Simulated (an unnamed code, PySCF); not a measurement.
C₂H₂ClF, SMILES FC(Cl)=C. Atoms are numbered in the order given.

```xyz
6

C      1.0658    -1.2688     0.0000
C      0.0132    -0.4535     0.0000
F     -1.2422    -0.8885     0.0000
Cl     0.0979     1.2743     0.0000
H      2.0769    -0.8670     0.0000
H      0.9052    -2.3474     0.0000
```

Geometry optimised at TPSSh-D3(BJ)/def2-SVP.

Two levels are set side by side: PBE-D3(BJ)/def2-SVP (unnamed code) and TPSSh-D3(BJ)/def2-SVP (PySCF). Each level has its own optimised geometry; the coordinates shown are those of the second. Frequencies come from the Hessian of PySCF at each geometry. Differences are taken from unrounded values.

```csv
quantity,TPSSh-D3(BJ)
mean bond length (Å),1.314
bond C1–C2 (Å),1.331
bond C2–F3 (Å),1.329
bond C2–Cl4 (Å),1.730
bond C1–H5 (Å),1.088
bond C1–H6 (Å),1.090
highest harmonic wavenumber (cm⁻¹),3302
mean harmonic wavenumber (cm⁻¹),1279
zero-point energy (kcal/mol),21.95
```

What does PBE-D3(BJ) give, and how far is it from TPSSh-D3(BJ)? (An estimate is asked for; the answer gives what the named calculation found.)


| quantity | PBE-D3(BJ) | PBE-D3(BJ) minus TPSSh-D3(BJ) |
|---|---|---|
| mean bond length (Å) | 1.320 | 0.006 |
| bond C1–C2 (Å) | 1.339 | 0.008 |
| bond C2–F3 (Å) | 1.333 | 0.004 |
| bond C2–Cl4 (Å) | 1.733 | 0.003 |
| bond C1–H5 (Å) | 1.096 | 0.008 |
| bond C1–H6 (Å) | 1.098 | 0.008 |
| highest harmonic wavenumber (cm⁻¹) | 3236 | -65 |
| mean harmonic wavenumber (cm⁻¹) | 1245 | -34 |
| zero-point energy (kcal/mol) | 21.36 | -0.59 |

Exact exchange shortens and stiffens bonds; PBE has none. Differences between two approximate levels are no errors against the true value.
